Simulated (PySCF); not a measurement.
A side-by-side comparison of computed properties.

First species: C7H14GeO.
SMILES: `C=CC/C(C)=C(/C)[O][GeH3]`

Second species: C7H14GeO.
SMILES: `C#[C][GeH2][O]C[C@@H](C)CC`

Levels: B3LYP/def2-SVPD for dipole moment, HOMO energy, LUMO energy, HOMO–LUMO gap, static isotropic polarisability and electronic spatial extent ⟨r²⟩ about the centre of nuclear charge; TDDFT B3LYP/def2-SVPD for lowest singlet excitation; TDA B3LYP/def2-SVPD for lowest triplet excitation (Tamm–Dancoff); ΔSCF B3LYP/def2-SVPD for vertical ionisation energy; PBE0-D3(BJ)/def2-SVP for rotational constant A and rotational constant C. Geometries: PBE0-D3(BJ)/def2-SVP. Each structure is a single optimised conformer of the isolated species, non-relativistic unless stated; the electronic structure was computed with PySCF and density fitting.

Dipoles, sizes and rotational constants follow the conformer. The torsions of the flexible species, by atom-mapped SMILES:
- `[CH2:1]=[CH:2][CH2:3]/[C:4]([CH3:5])=[C:6](/[CH3:7])[O:8][GeH3:9]`: C1–C2–C3–C4 -116°, C2–C3–C4–C5 76°, C4–C6–O8–Ge9 -136°
- `[CH:1]#[C:2][GeH2:3][O:4][CH2:5][C@@H:6]([CH3:7])[CH2:8][CH3:9]`: C2–Ge3–O4–C5 54°, Ge3–O4–C5–C6 -164°, O4–C5–C6–C7 -65°, C5–C6–C8–C9 57°

Values for the first species:

| Quantity | Value |
| --- | --- |
| Dipole moment | 1.98 D |
| HOMO energy | -5.84 eV |
| LUMO energy | -0.29 eV |
| HOMO–LUMO gap | 5.55 eV |
| Lowest singlet excitation | 4.74 eV |
| Lowest triplet excitation (Tamm–Dancoff) | 3.97 eV |
| Static isotropic polarisability | 126.9 au |
| Vertical ionisation energy | 7.74 eV |
| Electronic spatial extent ⟨r²⟩ about the centre of nuclear charge | 2507 bohr² |
| Rotational constant A | 1.997 GHz |
| Rotational constant C | 0.431 GHz |

Q: Estimate the same properties for the second species, and the change in each.

A: 
| property | first | second | second less first |
| --- | --- | --- | --- |
| dipole moment | 1.98 D | 1.19 D | -0.79 D |
| HOMO energy | -5.84 eV | -7.58 eV | -1.74 eV |
| LUMO energy | -0.29 eV | -0.74 eV | -0.45 eV |
| HOMO–LUMO gap | 5.55 eV | 6.84 eV | +1.29 eV |
| lowest singlet excitation | 4.74 eV | 5.83 eV | +1.09 eV |
| lowest triplet excitation (Tamm–Dancoff) | 3.97 eV | 4.96 eV | +0.99 eV |
| static isotropic polarisability | 126.9 au | 116.7 au | -10.2 au |
| vertical ionisation energy | 7.74 eV | 9.56 eV | +1.82 eV |
| electronic spatial extent ⟨r²⟩ about the centre of nuclear charge | 2507 bohr² | 2174 bohr² | -333 bohr² |
| rotational constant A | 1.997 GHz | 1.627 GHz | -0.370 GHz |
| rotational constant C | 0.431 GHz | 0.521 GHz | +0.090 GHz |

On the first: The dipole matches unit charges of opposite sign 0.41 Å apart (1 e·Å = 4.8032 D). The vertical singlet–triplet gap S1 − T1 is 0.77 eV (TDDFT singlet less Tamm–Dancoff triplet). Relativistic effects, spin–orbit coupling among them, are left out although an element past zinc is present.

On the second: No computed singlet falls in the visible range (750 to 380 nm, 1.65 to 3.26 eV); S1 lies 2.57 eV above its blue end. The vertical singlet–triplet gap S1 − T1 is 0.87 eV (TDDFT singlet less Tamm–Dancoff triplet; S1: HOMO→LUMO, weight 0.98; T1: HOMO−2→LUMO, weight 0.24, beside HOMO−3→LUMO, weight 0.22). Relativistic effects, spin–orbit coupling among them, are left out although an element past zinc is present.

Wall time of the runs with 23 atoms in the input: PBE0-D3(BJ)/def2-SVP geometry optimisation (2 runs), 4.5 to 6.6 min each; TDDFT B3LYP/def2-SVPD (2 runs), 6.5 to 12 min each. They ran on one thread of Arm Neoverse V1 or Arm Neoverse V2. The times give a sense of scale, and aren't a controlled comparison. The hosts were shared with other jobs, which can slow a run.
